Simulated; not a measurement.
```yaml
crystal:
  periodic: [false, false, false]
  atoms:
    - {symbol: Li, position_ang: [0.795298, 0.783252, 0.756580]}
    - {symbol: Br, position_ang: [0.105976, 1.285231, -1.441936]}
    - {symbol: Li, position_ang: [-0.794389, -0.783789, -0.756995]}
    - {symbol: Br, position_ang: [-0.106886, -1.284694, 1.442341]}
basis:
  gaussian: {orbitals: def2-TZVP}
total_charge: 1
magnetization: {spin_polarized: true, initial_magnetization: 1}
hamiltonian: {xc: {name: HF}}
correlation: {method: mp2, frozen_orbitals: {Li: 0}}
scf: {omitted_lower_state_checks: [starts]}
```

```sh
$ dft run in.yaml --threads 4 --pin off --events-out ev --progress --plain --max-ram 3916MiB
```

It prints (some lines left out):

```
Functional definition: HF
Error: "frozen_orbitals" has no count for Br
```

In this input frozen orbitals are typed for one element alone, and the program wants a count for each (the count typed has to fit that element's core, too). The input was rejected before any iteration.

Timing: the calculation behind this (4 atoms in its input) lasted 0.05 s of wall time on 4 threads of Arm Neoverse V2. The host was shared, and the program was a development build.
